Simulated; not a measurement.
Results of a calculation; reference values are marked as such.
Re+, configuration [Xe] 4f14 5d4 6s1 7s1 (not the ground configuration). Code: a radial shooting solver on a logarithmic mesh with Libxc functionals. Model: Dirac Kohn-Sham, PBEsol, spin-unpolarised, spherical densities, point nucleus; open shells fill j = l - 1/2 first.

Radial electron density D(r) = 4 pi r^2 rho(r):

```
   r/bohr * D(r) (the largest magnitude, 138, reaches the edge; | marks zero)
0.0009263 |  *
 0.001087 |   *
 0.001286 |    *
 0.001509 |     *
 0.001771 |       *
 0.002095 |         *
 0.002458 |           *
 0.002908 |              *
 0.003413 |                 *
 0.004037 |                     *
 0.004737 |                         *
 0.005559 |                             *
 0.006576 |                                 *
 0.007717 |                                     *
 0.009129 |                                       *
  0.01071 |                                         *
  0.01257 |                                          *
  0.01487 |                                         *
  0.01745 |                                       *
  0.02065 |                                     *
  0.02423 |                                     *
  0.02843 |                                      *
  0.03363 |                                          *
  0.03947 |                                               *
  0.04669 |                                                    *
  0.05479 |                                                      *
  0.06481 |                                                    *
  0.07606 |                                               *
  0.08925 |                                           *
   0.1056 |                                          *
   0.1239 |                                             *
   0.1466 |                                                 *
    0.172 |                                                *
   0.2018 |                                        *
   0.2388 |                              *
   0.2802 |                         *
   0.3315 |                           *
    0.389 |                              *
   0.4601 |                             *
     0.54 |                       *
   0.6336 |                *
   0.7496 |          *
   0.8796 |       *
    1.041 |      *
    1.221 |    *
    1.433 |   *
    1.695 | *
    1.989 |*
    2.353 |*
    2.761 *
     3.24 *
    3.833 *
    4.498 *
    5.321 *
    6.245 *
    7.387 *
    8.669 *
    10.17 *
    12.03 *
    14.12 *
```

D(r) has 5 maxima, at r = 0.0123, 0.0557, 0.154, 0.408, 5.86 bohr, and minima at 0.0240, 0.0998, 0.289, 4.50 bohr, inside which lie 2.03, 11.10, 29.95, 73.08 electrons.

Run time: the calculation behind this needed 0.28 s (wall time) on one thread (processor not recorded).
